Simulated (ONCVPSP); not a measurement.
## PBEsol ONCV dataset for Tb, scalar-relativistic all-electron reference.

The input file (ONCVPSP 4.0.1):

```
# ATOM AND REFERENCE CONFIGURATION
# atsym  z   nc   nv     iexc    psfile
  Tb 65.00   11    2  -116133      upf
#
#   n    l    f
    1    0    2.00
    2    0    2.00
    2    1    6.00
    3    0    2.00
    3    1    6.00
    3    2   10.00
    4    0    2.00
    4    1    6.00
    4    2   10.00
    5    0    2.00
    5    1    6.00
    4    3    9.00
    6    0    2.00
#
# PSEUDOPOTENTIAL AND OPTIMIZATION
# lmax
    3
#
#   l,   rc,      ep,       ncon, nbas, qcut
    0    3.60    0.00    4    7    1.80
    1    3.35    0.22    5    9    2.60
    2    3.05    0.44    4    9    2.90
    3    1.40    0.00    3    7   10.50
#
# LOCAL POTENTIAL
# lloc, lpopt,  rc(5),   dvloc0
    4    5    1.00    2.00
#
# VANDERBILT-KLEINMAN-BYLANDER PROJECTORs
# l, nproj, debl
    0    2    1.30
    1    2    0.40
    2    1    2.00
    3    2    3.50
#
# MODEL CORE CHARGE
# icmod, fcfact, rcfact
    3    5.25    1.30
#
# LOG DERIVATIVE ANALYSIS
# epsh1, epsh2, depsh
   -2.00    5.00    0.02
#
# OUTPUT GRID
# rlmax, drl
    6.00    0.01
#
# TEST CONFIGURATIONS
# ncnf
    4
# nvcnf
#   n    l    f
    2
    4    3    9.00
    6    0    1.00
#
    2
    4    3    9.00
    6    0    0.00
#
    2
    4    3    8.00
    6    0    0.00
#
    3
    4    3    8.00
    6    0    1.00
    5    2    1.00
#
```

Command:

```bash
oncvpsp.x < Tb.dat > Tb.out
```

Resulting log (shortened: citation, most of the input echo, consistency checks and plot data are left out):

```
ONCVPSP  (Optimized Norm-Conservinng Vanderbilt PSeudopotential)
scalar-relativistic version 4.0.1

LXC   Exchange
LXC     Perdew, Burke & Ernzerhof SOL (GGA)
LXC   Correlation
LXC     Perdew, Burke & Ernzerhof SOL (GGA)

sratom123: lschfb convergence ERROR n,l,iter=   4   3   4
```

The run stopped because the all-electron bound-state solver failed for one shell.

The run took about 0.07 s on one core of a shared server CPU.
